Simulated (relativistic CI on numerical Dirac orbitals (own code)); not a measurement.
**Line list: Electric-dipole lines, Rn²⁺**

Computed by Dirac-Coulomb-Breit CI, KLI orbitals optimised for each configuration, model QED (radiative potential, 1s self-energy scaled to tabulated hydrogen-like ionisation energies), valence Slater integrals scaled by 0.85, P86 correlation energy added to each configuration (own radial code, finite nucleus).

CI space (outside the closed core [Xe] 4f14 5d10): 6s2 6p4, 6s2 6p3 6d, 6s 6p5, 6s2 6p3 6f, 6s2 6p3 7s, 6p6, 6s2 6p3 7p, 6s 6p4 6d, 6s2 6p3 5f, 6s2 6p3 8s, 6s2 6p3 7d, 6s2 6p3 8p, 6s2 6p3 5g, 6s2 6p2 6d2, 6s2 6p 6d3, 6s2 6p 6d2 6f, 6s2 6p 6d2 7s, 6s2 6p 6d2 7p, 6s 6p2 6d3. Double excitations out of closed p, d and f shells are left out; levels of such configurations are missing from the list, as are those of other unlisted configurations, and high levels can miss mixing partners. These lack a partner that the ground configuration has and come out too high: 6s2 6p3 5f, 6s2 6p3 8s, 6s2 6p3 7d, 6s2 6p3 8p, 6s2 6p3 5g.

```tsv
λ vac (nm)	Lower	Upper	A (s⁻¹)	log gf	S velocity/length
47.109	6s2 6p4 3P_2 [1]	6s2 6p3 7d 3D°_2 [163]	6.80e+09	0.05	0.63
47.324	6s2 6p4 3P_2 [1]	6s2 6p3 7d 3D°_3 [160]	4.14e+09	-0.01	0.64
54.731	6s2 6p4 3P_1 [3]	6s2 6p3 7d 3P°_0 [170]	1.88e+10	-0.07	0.68
54.892	6s2 6p4 1D_2 [4]	6s 6p5 1P°_1 [189]	2.14e+10	0.46	0.69
56.038	6s2 6p4 3P_1 [3]	6s2 6p3 7d 3S°_1 [156]	9.62e+09	0.13	0.79
56.067	6s2 6p4 1D_2 [4]	6s2 6p3 7d 1F°_3 [178]	8.83e+09	0.46	0.66
56.131	6s2 6p4 3P_2 [1]	6s2 6p3 7d 3D°_3 [80]	1.12e+10	0.57	0.67
56.142	6s2 6p4 3P_1 [3]	6s2 6p3 7d 3D°_2 [154]	1.04e+10	0.39	0.65
56.241	6s2 6p4 1D_2 [4]	6s2 6p3 7d 1D°_2 [176]	8.17e+09	0.29	0.66
56.651	6s2 6p4 3P_2 [1]	6s2 6p3 7d 3D°_2 [76]	1.38e+10	0.52	0.72
57.279	6s2 6p4 3P_2 [1]	6s 6p5 3P°_1 [75]	1.53e+10	0.35	0.80
58.411	6s2 6p4 3P_2 [1]	6s2 6p3 7d 5D°_1 [65]	5.29e+09	-0.09	0.83
58.596	6s2 6p4 1S_0 [2]	6s2 6p3 7d 3D°_1 [84]	1.46e+10	0.35	0.74
61.879	6s2 6p4 3P_2 [1]	6s2 6p3 6d 1D°_2 [51]	9.40e+09	0.43	0.90
63.004	6s2 6p4 3P_2 [1]	6s2 6p3 6d 3D°_2 [49]	2.18e+09	-0.19	0.93
63.009	6s2 6p4 1D_2 [4]	6s2 6p3 6d 3D°_2 [123]	4.18e+09	0.09	0.87
63.453	6s2 6p4 1D_2 [4]	6s2 6p3 6d 1F°_3 [120]	8.65e+09	0.56	0.95
63.770	6s2 6p4 3P_2 [1]	6s2 6p3 6d 3S°_1 [45]	4.61e+09	-0.07	0.86
63.869	6s2 6p4 3P_2 [1]	6s2 6p3 6d 3F°_2 [44]	3.18e+09	-0.01	0.84
64.034	6s2 6p4 1S_0 [2]	6s2 6p3 6d 3D°_1 [59]	5.61e+09	0.01	0.95
64.394	6s2 6p4 3P_1 [3]	6s2 6p3 6d 3P°_1 [104]	4.80e+09	-0.05	0.85
64.647	6s2 6p4 3P_2 [1]	6s2 6p3 6d 3D°_3 [41]	1.21e+10	0.73	0.90
69.452	6s2 6p4 3P_0 [5]	6s 6p5 1P°_1 [189]	6.69e+09	0.16	0.83
70.051	6s2 6p4 3P_1 [3]	6s2 6p3 6d 3P°_2 [74]	9.60e+09	0.55	0.81
72.883	6s2 6p4 3P_0 [5]	6s2 6p3 7d 1P°_1 [166]	5.83e+09	0.14	0.81
73.193	6s2 6p4 1D_2 [4]	6s2 6p3 6d 3P°_2 [74]	7.63e+09	0.49	0.77
75.796	6s2 6p4 3P_1 [3]	6s2 6p3 6d 3F°_2 [56]	3.67e+09	0.20	0.86
77.760	6s2 6p4 1D_2 [4]	6s2 6p3 6d 1F°_3 [58]	7.72e+09	0.69	0.87
78.772	6s2 6p4 3P_1 [3]	6s2 6p3 6d 3D°_2 [49]	2.59e+09	0.08	0.84
79.488	6s2 6p4 1D_2 [4]	6s2 6p3 6d 3F°_2 [56]	2.10e+09	0.00	0.79
80.224	6s2 6p4 3P_2 [1]	6s2 6p3 6d 3D°_3 [14]	5.52e+09	0.57	0.86
84.267	6s2 6p4 1D_2 [4]	6s2 6p3 6d 3F°_2 [44]	1.93e+09	0.01	0.70
86.391	6s2 6p4 1S_0 [2]	6s2 6p3 6d 3D°_1 [15]	3.75e+09	0.10	0.79
91.204	6s2 6p4 3P_2 [1]	6s2 6p3 7s 3S°_1 [7]	2.35e+09	-0.06	0.60
92.366	6s2 6p4 3P_2 [1]	6s2 6p3 7s 5S°_2 [6]	1.53e+09	-0.01	0.62
257.16	6s2 6p3 7p 5P_2 [18]	6s2 6p3 7d 5D°_3 [69]	4.60e+08	0.50	0.80
278.70	6s2 6p3 7p 3P_2 [27]	6s2 6p3 7d 3D°_3 [80]	5.15e+08	0.62	0.83
294.05	6s2 6p3 7s 5S°_2 [6]	6s2 6p3 7p 3P_2 [27]	1.72e+08	0.05	0.76
303.59	6s2 6p3 7p 3F_4 [79]	6s2 6p3 7d 3G°_5 [159]	5.52e+08	0.92	0.80
303.86	6s2 6p3 7p 3F_3 [62]	6s2 6p3 7d 5D°_4 [142]	5.40e+08	0.83	0.80
305.01	6s2 6p3 7p 5P_3 [21]	6s2 6p3 7d 5D°_4 [70]	5.64e+08	0.85	0.80
315.52	6s2 6p3 7s 5S°_2 [20]	6s2 6p3 7p 3F_3 [62]	3.49e+08	0.56	0.90
317.34	6s2 6p3 7s 5S°_2 [6]	6s2 6p3 7p 5P_3 [21]	3.23e+08	0.53	0.90
317.37	6s2 6p3 7s 3D°_3 [32]	6s2 6p3 7p 3F_4 [79]	2.81e+08	0.58	0.94
394.56	6s2 6p3 7s 5S°_2 [6]	6s2 6p3 7p 5P_2 [18]	1.63e+08	0.28	0.79
```

Terms are leading LS components. Brackets give the number of a level in order of energy, since labels repeat. The list gives strong lines, with weight on those to low levels, among the lowest 200 of 1899 levels, so that lines to higher ones, which can be the strongest, are missing, and without lines across small gaps between configurations, and without 25 lines that miss the measured interval by over 3.5 %, start from a term whose rates miss tabulated ones by over 60 %, have gauges far apart or, lacking measured levels, span too small a gap for the errors found; lines with a level outside our table were not tested and can miss by more. Levels whose partners in the same complex of configurations lie outside the list can be far off, and so can their lines. Rates are taken at the computed energies, electric ones in the length gauge. A velocity-to-length ratio far from 1 marks an uncertain rate.

For a near-neutral ion this model can misplace configurations by up to about 10,000 cm⁻¹ (more where the count of f electrons changes) and terms by 10 to 25 % of their spread. Rates follow the energies as ν³ (E1, M1) or ν⁵ (E2), so they and the lifetimes can be off by large factors. The fine structure of a lone outer electron comes out too small, for d and f at times inverted, and misplaced configurations move strength between like terms.

LS names give the leading component of a level, which can be under half, so a name can repeat, a term be missing and a line seem to break the LS rules.

Time and hardware: the run behind this took 4.8 s of wall time on one thread of Intel Xeon Platinum 8259CL (Skylake/Cascade Lake). The host was shared with other jobs, which can slow a run.
